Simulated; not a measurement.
Pu XVII, 78 electrons, occupied as [Xe] 4f14 5d10.

Method: scalar-relativistic Kohn-Sham, BLYP, spin-polarised, spherical densities, point nucleus; computed with a radial shooting solver on a logarithmic mesh with Libxc functionals.

Energy parts (eV):
| part | energy |
|---|---|
| total | -802773.96 |
| kinetic | 954964.04 |
| electron-nucleus | -2018871.06 |
| Hartree | 274229.90 |
| exchange-correlation | -13096.84 |

Orbitals (lengths in bohr, moments of r in powers of bohr; <r^-3> diverges for s and p1/2):
[
 {"orbital": "1s", "occ.": "2", "eigenvalue (eV)": "-122717.0", "<r>": "0.01320", "<r^-3>": "-"},
 {"orbital": "2s", "occ.": "2", "eigenvalue (eV)": "-23372.77", "<r>": "0.05541", "<r^-3>": "-"},
 {"orbital": "2p", "occ.": "6", "eigenvalue (eV)": "-19301.89", "<r>": "0.05199", "<r^-3>": "52140"},
 {"orbital": "3s", "occ.": "2", "eigenvalue (eV)": "-6161.010", "<r>": "0.1430", "<r^-3>": "-"},
 {"orbital": "3p", "occ.": "6", "eigenvalue (eV)": "-5037.729", "<r>": "0.1479", "<r^-3>": "12760"},
 {"orbital": "3d", "occ.": "10", "eigenvalue (eV)": "-4100.157", "<r>": "0.1346", "<r^-3>": "1388"},
 {"orbital": "4s", "occ.": "2", "eigenvalue (eV)": "-1803.952", "<r>": "0.3088", "<r^-3>": "-"},
 {"orbital": "4p", "occ.": "6", "eigenvalue (eV)": "-1437.122", "<r>": "0.3336", "<r^-3>": "3403"},
 {"orbital": "4d", "occ.": "10", "eigenvalue (eV)": "-1080.844", "<r>": "0.3454", "<r^-3>": "339.6"},
 {"orbital": "4f", "occ.": "14", "eigenvalue (eV)": "-707.8067", "<r>": "0.3388", "<r^-3>": "76.88"},
 {"orbital": "5s", "occ.": "2", "eigenvalue (eV)": "-620.8432", "<r>": "0.6310", "<r^-3>": "-"},
 {"orbital": "5p", "occ.": "6", "eigenvalue (eV)": "-503.2173", "<r>": "0.7040", "<r^-3>": "869.3"},
 {"orbital": "5d", "occ.": "10", "eigenvalue (eV)": "-380.7161", "<r>": "0.7953", "<r^-3>": "76.49"},
 {"orbital": "6s", "occ.": "0", "eigenvalue (eV)": "-292.3289", "<r>": "1.195", "<r^-3>": "-"},
 {"orbital": "6p", "occ.": "0", "eigenvalue (eV)": "-250.7565", "<r>": "1.336", "<r^-3>": "272.5"}
]

The highest occupied level is 5d at -380.72 eV. For comparison, the ionisation energy in NIST's Atomic Spectra Database is 389 eV (theoretical). In exact Kohn-Sham theory the highest level is minus the ionisation energy; the functional's error, spin-orbit coupling or QED terms that a run lacks, the filling of open shells and the uncertainty of a tabulated value can all part the two. Summed over all electrons, <r^2> = 15.99 bohr^2, which gives a Langevin (diamagnetic) susceptibility term of -12.7 x 10^-6 cm^3/mol. The density falls to 0.001 e/bohr^3 at r = 1.91 bohr.

Beside tabulated values, note that scalar-relativistic runs lack spin-orbit coupling.

Time and hardware: the calculation behind this needed 0.41 s of wall time on one thread (processor not recorded).
